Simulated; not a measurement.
Relaxed structures of C2H5NSi, singlet (PBE0-D4/def2-TZVP; forces vanish, vibrations not checked; lower isomers may exist, and structures with a doubtful reference or unclear bonds are left out; Å). Computed with an electronic-structure code (basis: def2-TZVPP); correlated methods freeze the cores.

**Question.** Rank them by CCSD(T) energy, lowest first, and give each one's height above the lowest. Links in brackets join atoms within 1.22 times the sum of their covalent radii (1.1 for two metals). (An estimate is asked for; the value comes from the calculation.)
A.
C₂H₅NSi (C=N[SiH]=C)
```
9
angstrom
C -0.7329 0.5018 -1.4713
Si -0.3021 -0.5012 -0.1756
C 1.0787 -0.6730 2.0644
N 0.7363 0.0459 1.0847
H -0.3755 1.5205 -1.5596
H 0.7540 -1.7144 2.2163
H -1.3867 0.1517 -2.2612
H -0.7787 -1.9009 -0.0324
H 1.7425 -0.2677 2.8353
```
B.
C₂H₅NSi ([CH3][NH]1[CH][Si]1)
```
9
angstrom
C -0.5714 0.5814 -0.6961
Si 2.1470 -0.1259 0.5511
C 0.6367 -0.3525 1.3141
N 0.2828 -0.4406 -0.1050
H -0.6092 0.4558 -1.7812
H -0.1544 1.5609 -0.4623
H -1.5885 0.5326 -0.2914
H 0.0246 -1.3649 -0.4314
H -0.1136 -0.4311 2.0886
```
C.
C₂H₅NSi (C=[SiH]C=N)
```
9
angstrom
C -1.1024 0.4270 -0.9625
Si 0.1691 -0.6189 -0.5323
C 1.1246 -0.3735 1.0486
N 2.0675 -1.1789 1.3299
H -1.6753 0.3092 -1.8749
H 2.5146 -0.9422 2.2181
H -1.3954 1.2628 -0.3365
H 0.6105 -1.7702 -1.3442
H 0.8424 0.4683 1.6977
```
D.
C₂H₅NSi (C[SiH]1C=N1)
```
9
angstrom
C -0.7166 0.7388 -0.9568
Si 0.1305 -0.6309 -0.0370
C 0.7685 -0.4688 1.6148
N 1.7047 -0.3122 0.7598
H -0.3600 0.7860 -1.9890
H -0.5156 1.6974 -0.4756
H -1.7978 0.5826 -0.9826
H -0.0441 -1.9710 -0.6374
H 0.8304 -0.4218 2.7039
```

**Answer.** By the calculation: D (0.00 kcal/mol), A (11.14 kcal/mol), C (19.98 kcal/mol), B (27.00 kcal/mol). Heights count from the lowest.

The T1 diagnostic stays at or below 0.016. The restricted Hartree–Fock reference is unstable towards an unrestricted one at one or more of these structures.

For scale, one of the runs: CCSD(T)/def2-TZVPP, 205 basis functions, launched by `dft run in.yaml --threads 2 --pin off --events-out ev --progress --plain --max-ram 4352MiB`. Hardware: 2 CPU threads of an Intel Xeon Platinum 8559C, shared host. Wall time 44 s; peak host memory 2.6 GiB.
